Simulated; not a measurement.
Reactions of `CCCCC(C)C`.

Computed with an electronic-structure code on PBE0-D4/def2-TZVP structures; ΔE is electronic, products minus reactants. CCSD(T)/CBS is the MP2 limit (def2-TZVPP, def2-QZVPP) plus CCSD(T) − MP2 in def2-TZVPP, frozen cores. Functionals use def2-TZVPP. Elements past krypton have def2 core potentials. For In, Sn outer-core shells are correlated without core-valence functions, which leaves a few kJ/mol of doubt a bond. Each species was taken in one conformer, which may not be the lowest.

```json
{"reaction": "`CCCCC(C)C` + `OC(O)F` → `CCOC(O)F` + `CCC(C)C`", "PBE0-D4 (kcal/mol)": "8.2", "ωB97X-V (kcal/mol)": "7.1", "CCSD(T)/CBS(def2) (kcal/mol)": "8.9"}
{"reaction": "`CCCCC(C)C` + `[OH][In]([Cl])[Cl]` → `C[O][In]([Cl])[Cl]` + `CCCCCC`", "PBE0-D4 (kcal/mol)": "16.4", "ωB97X-V (kcal/mol)": "15.8", "CCSD(T)/CBS(def2) (kcal/mol)": "17.2"}
{"reaction": "`CCCCC(C)C` + `[OH][Sn][Cl]` → `CC(C)[O][Sn][Cl]` + `CCCC`", "PBE0-D4 (kcal/mol)": "4.9", "ωB97X-V (kcal/mol)": "4.7", "CCSD(T)/CBS(def2) (kcal/mol)": "5.8"}
{"reaction": "`CCCCC(C)C` + `CCCCl` → `CCCCCCl` + `CCC(C)C`", "PBE0-D4 (kcal/mol)": "0.0", "ωB97X-V (kcal/mol)": "0.0", "CCSD(T)/CBS(def2) (kcal/mol)": "0.0"}
```

Largest T1 diagnostic: 0.017, for `[OH][Sn][Cl]`.

Wall times of runs on species here: PBE0-D4/def2-TZVP vibrational analysis (6 runs), 16 s to 3.3 min each. They ran on 2 to 4 threads of Arm Neoverse V1 or Arm Neoverse V2 (where recorded). Some shared hosts; development build.
